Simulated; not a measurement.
The numbers below are computed, except where a source is named.
Initial-state core-level shifts of neutral bohrium when its valence configuration changes from [Rn] 5f14 6d5 7s2. Level of theory: scalar-relativistic Kohn-Sham, PBEsol, spin-unpolarised, spherical densities, finite nucleus; Fermi nuclear charge, rms radius 5.97 fm (estimated from 0.836 A^(1/3) + 0.57 fm) (a radial shooting solver on a logarithmic mesh with Libxc functionals). Shifts are changes of the shell-averaged eigenvalues in eV (positive: less bound); the change of the density at the nucleus, which sets a Mossbauer isomer shift, is in e/bohr^3, on a base of 2.563e+07.

valence	3p	4s	4d	5p	density at nucleus
5f14 6d7	+2.262	+2.250	+2.253	+2.262	-1674
5f14 6d6 7s1	+1.225	+1.218	+1.220	+1.224	-874
5f14 6d4 7s2 7p1	-3.571	-3.566	-3.567	-3.565	+203
5f12 6d7 7s2	-16.398	-15.995	-15.858	-14.403	+1061
5f14 6d5 7s1 7p1	-2.086	-2.091	-2.090	-2.089	-776
5f13 6d5 7s2 7p1	-11.854	-11.664	-11.602	-10.922	+743
5f14 6d6 7p1	-0.762	-0.775	-0.773	-0.769	-1670
5f13 6d5 7s1.5 7p1.5	-12.858	-12.670	-12.607	-11.926	+294
5f13 6d3 7s2 7p3	-19.451	-19.233	-19.170	-18.449	+1202

Timing: 10 timed runs behind this took 0.1 to 0.11 s of wall time each (median 0.11 s), on one thread (processor not recorded).
